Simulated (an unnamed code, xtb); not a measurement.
# C2H8N2Si2: which of two isomers lies lower

Structure X is `C=N[Si@@H]1C[SiH2]N1`, a singlet and structure Y is `C=CN1[SiH2]N[SiH2]1`, a singlet. Both are isolated molecules in the gas phase, relaxed with PBE0-D3(BJ)/def2-SVP; the shapes shown needn't be the lowest conformers.

X (Å):

| atom | x (Å) | y (Å) | z (Å) |
| --- | --- | --- | --- |
| C | -1.1209 | 0.9062 | -0.1348 |
| C | 2.2956 | -1.3117 | 0.1371 |
| N | -0.2995 | 0.0650 | -0.5937 |
| N | 0.2641 | -2.7890 | -0.2962 |
| Si | 0.4306 | -1.2006 | 0.3912 |
| Si | 1.9698 | -3.0142 | -0.6310 |
| H | -1.4752 | 0.9294 | 0.9208 |
| H | -1.5459 | 1.6949 | -0.7850 |
| H | -0.0751 | -1.0585 | 1.7996 |
| H | 2.9021 | -1.3189 | 1.0545 |
| H | 2.6924 | -0.5568 | -0.5575 |
| H | 2.3199 | -3.1455 | -2.0804 |
| H | 2.5977 | -4.1686 | 0.0872 |
| H | -0.5460 | -3.3635 | -0.4890 |

Y (Å):

```xyz
14

C     2.1787    0.1292    1.3821
C     2.1274   -0.9460    0.5823
N     1.0147   -1.4161   -0.0870
N    -0.9353   -2.2062   -1.2344
Si    0.7105   -2.7743   -1.1670
Si   -0.6583   -0.8536   -0.1667
H     3.1144    0.4136    1.8639
H     1.2982    0.7498    1.5769
H     3.0417   -1.5319    0.4228
H     1.4759   -2.7397   -2.4517
H     0.9208   -4.1231   -0.5554
H    -1.7554   -2.5392   -1.7182
H    -1.3902   -0.8802    1.1363
H    -0.8339    0.5055   -0.7635
```

Energies in hartree; the thermal terms are from GFN2-xTB frequencies at re-optimised GFN2-xTB minima (ideal gas, soft modes damped towards free rotors, one conformer each, 298.15 K, 1 atm) and include the zero-point energy:

|  | X | Y |
| --- | --- | --- |
| E, CCSD(T)/def2-SVP | −767.756709 | −767.766078 |
| E, MP2/def2-SVP | −767.666576 | −767.676086 |
| E, MP2/def2-TZVPP | −768.289476 | −768.298138 |
| zero-point energy | 0.096336 | 0.095461 |
| H(298 K) − E | 0.105935 | 0.104866 |
| G(298 K) − E | 0.063374 | 0.063200 |

Question: Correct the CCSD(T) difference for the basis set by the MP2 change, then work out ΔE, ΔE₀, ΔH and ΔG for X → Y in kJ/mol (1 Eh = 2625.50 kJ/mol) and the equilibrium ratio [Y]/[X].

Answer: 1. Differences Y − X: CCSD(T) −0.009369, MP2 in the small set −0.009510, MP2 in the large set −0.008662 Eh.
2. ΔE = −0.009369 + (−0.008662 − (−0.009510)) = −0.008521 Eh = −22.37 kJ/mol.
3. ΔE₀ = ΔE + ΔZPE = −0.008521 + (−0.000875) Eh = −24.67 kJ/mol.
4. ΔH = ΔE + (−0.001069) Eh = −25.18 kJ/mol.
5. ΔG = ΔE + (−0.000174) Eh = −22.83 kJ/mol, so ΔS = (ΔH − ΔG)/T = −7.9 J/(mol K).
6. kT = 0.9442 mEh, so K = [Y]/[X] = exp(−ΔG/kT) = exp(+9.21) ≈ 1.0 × 10^4.

Structure Y is favoured at this temperature. An error of 4 kJ/mol in ΔG would change K by a factor of 5. Mirror images and further conformers aren't counted.

As drawn, Y has 1 C=C, 1 C–N, 1 N–Si, 1 Si–H in place of 1 C=N, 2 C–Si, 1 C–H.

Other levels gave ΔE = −149.7 (GFN2-xTB); −5.4 (HF/STO-3G, GFN2-xTB geometries); −27.2 (r2SCAN-D4/def2-SVP, GFN2-xTB geometries); −24.0 (PBE0-D3(BJ)/def2-SVP); −34.9 (HF/def2-SVP); −25.0 (MP2/def2-SVP); −24.6 (CCSD(T)/def2-SVP) kJ/mol. The correlated steps freeze 14 core orbitals. Programs: unnamed code, xtb 6.7.1.

Wall time of the runs with 14 atoms in the input: unnamed code (10 runs), 0.18 to 19 s each. They ran on 4 threads of Arm Neoverse V1. The hosts were shared with other jobs. The unnamed code was a development build.
